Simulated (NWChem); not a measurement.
System: C2H6ClF2InO; SMILES of its parts COC.[Cl][In]([F])[F]

Excerpt of the output:

```
             Northwest Computational Chemistry Package (NWChem) 7.3.0
             --------------------------------------------------------

 C1  symmetry detected

                             Geometry "geometry" -> ""
                             -------------------------

 Output coordinates in angstroms (scale by  1.889725989 to convert to a.u.)

  No.       Tag          Charge          X              Y              Z
 ---- ---------------- ---------- -------------- -------------- --------------
    1 In                  49.0000     0.00200261    -0.41109708     0.38168745
    2 F                    9.0000    -1.70572161    -0.00347000     1.25428789
    3 F                    9.0000     1.71720437    -0.00174800     1.23886742
    4 Cl                  17.0000    -0.00585807    -2.07426623    -1.25072487
    5 C                    6.0000    -1.21158481     2.31054247    -0.82062830
    6 O                    8.0000    -0.00316467     1.60319602    -0.58914957
    7 C                    6.0000     1.20321869     2.30979509    -0.83346832
    8 H                    1.0000    -1.36226974     2.47465567    -1.89985176
    9 H                    1.0000    -2.02080136     1.70011143    -0.39998978
   10 H                    1.0000    -1.18337102     3.27937814    -0.29643672
   11 H                    1.0000     1.18055595     3.27926240    -0.31017918
   12 H                    1.0000     1.34314297     2.47267653    -1.91432707
   13 H                    1.0000     2.01637189     1.69956714    -0.42019933

 Effective nuclear repulsion energy (a.u.)     926.3699792396

                                 NWChem DFT Module
                                 -----------------

 Summary of "ao basis" -> "ao basis" (spherical)
 ------------------------------------------------------------------------------
       Tag                 Description            Shells   Functions and Types
 ---------------- ------------------------------  ------  ---------------------
 In                         def2-svp                10       26   4s4p2d
 F                          def2-svp                 6       14   3s2p1d
 Cl                         def2-svp                 8       18   4s3p1d
 C                          def2-svp                 6       14   3s2p1d
 O                          def2-svp                 6       14   3s2p1d
 H                          def2-svp                 3        5   2s1p

            General Information
            -------------------
          SCF calculation type: DFT
          Wavefunction type:  closed shell.
          No. of atoms     :    13
          No. of electrons :    82
           Alpha electrons :    41
            Beta electrons :    41
          Charge           :     0
          Spin multiplicity:     1
          Use of symmetry is: off; symmetry adaption is: off
          Maximum number of iterations: 150
          AO basis - number of functions:   144
                     number of shells:    66
          Convergence on energy requested:  1.00D-06
          Convergence on density requested:  1.00D-05
          Convergence on gradient requested:  5.00D-04

              XC Information
              --------------
                        MPW1K Method XC Functional
                     Hartree-Fock (Exact) Exchange  0.428
                        mPW91  Exchange Functional  0.572
                Perdew 1991 Correlation Functional  1.000 non-local
            Perdew 1991 LDA Correlation Functional  1.000 local

             Grid Information
             ----------------
          Grid used for XC integration:  medium
          Radial quadrature: Mura-Knowles
          Angular quadrature: Lebedev.
          Tag              B.-S. Rad. Rad. Pts. Rad. Cut. Ang. Pts.
          ---              ---------- --------- --------- ---------
          In                  1.55      123          11.0       590
          F                   0.50       49          12.0       434
          Cl                  1.00       88          13.0       590
          C                   0.70       49          11.0       434
          O                   0.60       49          10.0       434
          H                   0.35       45          12.0       434
          Grid pruning is: on
          Number of quadrature shells:   726
          Spatial weights used:  Erf1

      Superposition of Atomic Density Guess
      -------------------------------------

 Sum of atomic energies:       -1028.89529280

      Non-variational initial energy
      ------------------------------

 Total energy =   -1001.827766
 1-e energy   =   -2549.606402
 2-e energy   =     998.749513
 HOMO         =      -0.357043
 LUMO         =      -0.100147

     ---------------------------------------------
      Total Density - Mulliken Population Analysis
     ---------------------------------------------

    Atom       Charge   Shell Charges
 -----------   ------   -------------------------------------------------------
    1 In  21    19.19   2.59 -0.60  0.47  0.11  3.24  2.75  0.39  0.12  9.73  0.37
    2 F    9     9.76   1.99  1.15  0.81  3.56  2.23  0.00
    3 F    9     9.76   1.99  1.15  0.81  3.56  2.23  0.00
    4 Cl  17    17.47   2.00  1.99  1.23  0.72  5.94  2.15  3.43  0.01
    5 C    6     5.85   1.99  0.92  0.21  1.83  0.85  0.04
    6 O    8     8.58   1.99  1.06  0.68  2.90  1.94  0.01
    7 C    6     5.85   1.99  0.92  0.21  1.83  0.85  0.04
    8 H    1     0.93   0.69  0.22  0.02
    9 H    1     0.92   0.69  0.21  0.02
   10 H    1     0.93   0.69  0.22  0.02
   11 H    1     0.93   0.69  0.22  0.02
   12 H    1     0.93   0.69  0.22  0.02
   13 H    1     0.92   0.69  0.21  0.02

   convergence    iter        energy       DeltaE   RMS-Dens  Diis-err
 ---------------- ----- ----------------- --------- --------- ---------
 d= 0,ls=0.0,diis     1  -1004.5814817343 -1.55D+03  1.24D-02  1.24D+00
 d= 0,ls=0.0,diis     2  -1004.5294877639  5.20D-02  6.14D-03  2.30D+00
 d= 0,ls=0.0,diis     3  -1004.7316078440 -2.02D-01  8.12D-04  1.49D-02
 d= 0,ls=0.0,diis     4  -1004.7327644125 -1.16D-03  3.12D-04  4.43D-03
 d= 0,ls=0.0,diis     5  -1004.7332634177 -4.99D-04  4.90D-05  9.80D-05
  Resetting Diis
 d= 0,ls=0.0,diis     6  -1004.7332705787 -7.16D-06  2.09D-05  2.34D-05
 d= 0,ls=0.0,diis     7  -1004.7332729630 -2.38D-06  7.10D-06  4.80D-07
 d= 0,ls=0.0,diis     8  -1004.7332729820 -1.90D-08  3.25D-06  4.52D-07

         Total DFT energy =    -1004.733272982008
      One electron energy =    -2554.357566566744
           Coulomb energy =     1088.360277047366
    Exchange-Corr. energy =      -87.765106422995
 Nuclear repulsion energy =      549.029122960365

 Numeric. integr. density =       82.000014743669

                       DFT Final Molecular Orbital Analysis
                       ------------------------------------

 Vector   39  Occ=2.000000D+00  E=-3.892230D-01
              MO Center= -3.8D-03,  1.5D+00, -7.4D-01, r^2= 4.1D+00
   Bfn.  Coefficient  Atom+Function         Bfn.  Coefficient  Atom+Function
  ----- ------------  ---------------      ----- ------------  ---------------
    92      0.453738   6 O  pz               95      0.359194   6 O  pz
   115      0.183012   8 H  s               135      0.183058  12 H  s
    91      0.161608   6 O  py               67      0.159204   4 Cl pz
    78     -0.158294   5 C  pz              106     -0.158271   7 C  pz
   125     -0.151063  10 H  s               130     -0.150880  11 H  s

 Vector   40  Occ=2.000000D+00  E=-3.655666D-01
              MO Center= -5.5D-03, -2.0D+00, -1.2D+00, r^2= 1.6D+00
   Bfn.  Coefficient  Atom+Function         Bfn.  Coefficient  Atom+Function
  ----- ------------  ---------------      ----- ------------  ---------------
    67     -0.451563   4 Cl pz               66      0.444874   4 Cl py
    64     -0.327748   4 Cl pz               63      0.322557   4 Cl py
    61     -0.191159   4 Cl pz               60      0.188052   4 Cl py
    19     -0.070089   1 In d  0             91      0.059611   6 O  py
    15      0.058877   1 In py               94      0.056401   6 O  py

 Vector   41  Occ=2.000000D+00  E=-3.628997D-01
              MO Center= -5.4D-03, -2.0D+00, -1.1D+00, r^2= 1.5D+00
   Bfn.  Coefficient  Atom+Function         Bfn.  Coefficient  Atom+Function
  ----- ------------  ---------------      ----- ------------  ---------------
    65      0.634601   4 Cl px               62      0.462096   4 Cl px
    59      0.269002   4 Cl px               20     -0.082324   1 In d  1
    14      0.076040   1 In px               17      0.064541   1 In d -2
    44     -0.051354   3 F  px               30     -0.050973   2 F  px
    32      0.050560   2 F  pz               46     -0.049979   3 F  pz

 Vector   42  Occ=0.000000D+00  E=-4.283071D-02
              MO Center=  2.8D-03, -7.2D-01,  4.0D-01, r^2= 4.0D+00
   Bfn.  Coefficient  Atom+Function         Bfn.  Coefficient  Atom+Function
  ----- ------------  ---------------      ----- ------------  ---------------
     4      0.697096   1 In s                 3      0.610082   1 In s
     1     -0.397062   1 In s                67     -0.312140   4 Cl pz
    66     -0.257400   4 Cl py               89     -0.233687   6 O  s
    58     -0.213756   4 Cl s                29     -0.184604   2 F  s
    43     -0.184762   3 F  s                30      0.178667   2 F  px

[...]
```

Level: MPW1K/def2-SVP with def2 effective core potentials on In. The geometry was optimised at PBE0/def2-SVP. No frequency run checked for a minimum. def2 effective core potentials on In; no spin-orbit coupling.

Question: Reconstruct the input file.

Answer: This is not unique; one that fits is the input that was run:
```
start job
memory heap 200 mb stack 900 mb global 1100 mb
geometry units angstroms noautoz
  In     0.408009    -0.386629     0.096788
  F      0.556559    -0.086174     2.028516
  F      1.817584     0.180350    -1.142516
  Cl    -1.011585    -2.094379    -0.609828
  C     -1.313748     2.194862     0.931735
  O     -0.608549     1.590680    -0.141512
  C     -0.425825     2.380874    -1.306218
  H     -2.378895     2.313837     0.675475
  H     -1.190685     1.536656     1.801226
  H     -0.873237     3.178494     1.161155
  H     -0.005143     3.361165    -1.030051
  H     -1.384133     2.521094    -1.831907
  H      0.294907     1.848380    -1.939766
end
basis spherical
  * library def2-svp
end
ecp
  In library def2-ecp
end
dft
  xc mpw1k
  iterations 150
  mulliken
end
task dft energy
```
